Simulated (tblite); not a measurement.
Species: C5H13NSi2.
Structure used (GFN2-xTB), in Å, numbered top down from 1:
```
atom  x, y, z in Å
C1    -2.969   -0.249   -0.685
N2    -1.932   -0.850    0.124
C3    -0.583   -0.421   -0.240
Si4   -0.201    1.449    0.005
C5     1.597    1.663    0.492
C6     2.537    0.726    0.568
C7     2.385   -0.718    0.216
Si8    0.700   -1.478    0.688
H9    -2.988    0.851   -0.634
H10   -2.808   -0.537   -1.724
H11   -3.937   -0.633   -0.364
H12   -2.098   -0.635    1.102
H13   -0.478   -0.650   -1.307
H14   -0.487    2.225   -1.214
H15   -1.048    1.960    1.098
H16    1.885    2.674    0.754
H17    3.535    1.009    0.893
H18    3.195   -1.283    0.677
H19    2.521   -0.825   -0.864
H20    0.657   -2.887    0.285
H21    0.509   -1.374    2.142
```

Computed with GFN2-xTB (tblite): harmonic, unscaled wavenumbers at the GFN2-xTB geometry, gas phase. The method is semi-empirical: single wavenumbers can be off by several per cent or more. Modes of hydrogen on silicon can be 10 to 20 % off. One conformer, not necessarily the lowest.

Harmonic wavenumbers (cm⁻¹): 38.3, 88.6, 107.4, 171.9, 204.2, 235.5, 257.1, 290.5, 313.3, 368.8, 452.1, 488.1, 522.2, 567.5, 589.8, 650.4, 660.3, 666.9, 685.3, 739.0, 774.7, 781.2, 790.7, 804.6, 837.7, 849.2, 937.8, 992.6, 1026.0, 1088.2, 1101.4, 1123.7, 1132.5, 1158.9, 1208.6, 1272.4, 1275.3, 1356.0, 1406.5, 1418.6, 1466.8, 1487.1, 1498.6, 1669.9, 2158.9, 2182.9, 2209.0, 2240.5, 2850.1, 2892.7, 2937.5, 2984.2, 2996.8, 2997.2, 3009.9, 3029.4, 3358.8.

A = 2187, B = 1093, C = 777.8 MHz; mass 143.059 u (most abundant isotopes); point group C1, symmetry number 1.

Problem. Zero-point energy?

Solution. ½Σν̃ = 35702 cm⁻¹ = 427.09 kJ/mol.

Problem. What is S at 200 K and 1 bar for an ideal gas of classical rigid rotors and harmonic oscillators?

Solution. Translation 162.46, rotation 118.60, vibration 81.04: S = 362.1 J/(mol K).

Problem. And Cp and H(200 K) − H(0)?

Solution. Cp = 130.38 J/(mol K), of which vibrations give 97.13 (their classical limit is 57 R = 473.9); H(200 K) − H(0) = 15.75 kJ/mol without the zero-point energy, 9.10 from vibrations.

Problem. Blend soft modes into free rotors: weight 1/[1 + (100 cm⁻¹/ν̃)⁴] for the oscillator and the rest for a rotor with moment μB/(μ + B), μ = h/(8π²ν), B = 10⁻⁴⁴ kg m². What vibrational entropy results?

Solution. 75.58 J/(mol K) in place of 81.04, which changes −T·S at 200 K by +1.09 kJ/mol.

Problem. How do the functions run with temperature in this model?

Solution. 
```
T (K)  S (J/(mol K))  Cp (J/(mol K))  H − H(0) (kJ/mol)  G − H(0) (kJ/mol)  ln q(vib)
  100          292.1            78.4               5.35             -23.86       1.66
  300          425.2           184.2              31.50             -96.07       7.09
  500          541.1           271.2              77.59            -192.94      12.94
  800          687.8           352.3             172.23            -378.04      21.49
 1000          770.4           387.3             246.38            -524.04      26.79
```

q(vib) and H(0) count from the zero-point level.

Problem. Which modes carry the vibrational entropy at 200 K?

Solution. 38.3 cm⁻¹: 19.06; 88.6 cm⁻¹: 12.20; 107.4 cm⁻¹: 10.66; 171.9 cm⁻¹: 7.06; 204.2 cm⁻¹: 5.83; 235.5 cm⁻¹: 4.86 J/(mol K); the other 51 give 21.38 together.

Problem. What must be added to the electronic energy to get the Gibbs energy at 200 K and 1 bar?

Solution. ZPE + [H(200 K) − H(0)] − T·S = 427.09 + 15.75 − 72.42 = 370.42 kJ/mol.

Hindered rotation and anharmonicity are outside this model. Other conformers, if any are populated, would add a mixing term that is left out. The structure is chiral; the term R ln 2 for an equal mix with its mirror image is left out.

On Intel Xeon Platinum 8375C at 2.90 GHz, one thread, shared host with 128 logical CPUs at a one-minute load of 45, this took 1.2 s of wall time. This covers the Hessian and the dipole derivatives.
